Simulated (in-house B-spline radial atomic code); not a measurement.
Successive ionisation energies of uranium; each step leads to the configuration of the next row (after the last: [Ar] 3d10 4s2 4p4). Dirac energy differences include first-order Breit, QED and recoil terms. NIST's values go from ground level to ground level; the uncertainty of those that are theory runs from under 0.1 % in few-electron ions to several per cent in heavy many-electron ones. Computed with a radial B-spline atomic code at the basis-set limit: Dirac-Hartree-Fock, average of the configuration, finite nuclei.

```tsv
ion	configuration	ionisation energy (eV)	tabulated value (eV)	computed minus tabulated (eV)	highest orbital	largest mean radius (bohr)
U44+	[Kr] 4d10 4f2	2129.4	2140	-11	4f7/2	0.32829
U45+	[Kr] 4d10 4f1	2205.7	2220	-14	4f7/2	0.32664
U46+	[Kr] 4d10	2600.2	2578	22	4d5/2	0.32498
U47+	[Kr] 4d9	2671.6	2646	26	4d5/2	0.32357
U48+	[Kr] 4d8	?	?	?	?	?
U49+	[Kr] 4d7	2816.3	2794	22	4d5/2	0.32078
U50+	[Kr] 4d6	2889.6	2867	23	4d5/2	0.3194
U51+	[Kr] 4d5	?	?	?	?	?
U52+	[Kr] 4d4	?	?	?	?	?
U53+	[Kr] 4d3	3113.2	3147	-34	4d5/2	0.31531
U54+	[Kr] 4d2	3189.0	3228	-39	4d5/2	0.31397
U55+	[Kr] 4d1	3265.4	3301	-36	4d5/2	0.31264
U56+	[Ar] 3d10 4s2 4p6	3703.3	3602	101	4p3/2	0.31132
U57+	[Ar] 3d10 4s2 4p5	3779.3	3675	104	4p3/2	0.3098
```

Problem. Fill in the row of U48+.

Solution. ionisation energy (eV): 2743.7; tabulated value (eV): 2718; computed minus tabulated (eV): 26; highest orbital: 4d5/2; largest mean radius (bohr): 0.32217.

Problem. Fill in the row of U51+.

Solution. ionisation energy (eV): 2963.5; tabulated value (eV): 2938; computed minus tabulated (eV): 25; highest orbital: 4d5/2; largest mean radius (bohr): 0.31803.

Problem. Fill in the row of U52+.

Solution. ionisation energy (eV): 3038.0; tabulated value (eV): 3073; computed minus tabulated (eV): -35; highest orbital: 4d5/2; largest mean radius (bohr): 0.31667.

Where a p, d or f electron is removed, the computed value is a mean over both j, so part of the spin-orbit splitting enters the gap to the tabulated one, beside averaging over terms, missing correlation and the tabulated value's own uncertainty.

Time and hardware: 15 timed runs behind this needed 0.42 to 1.2 s of wall time each (median 0.61 s), on one thread (processor not recorded).
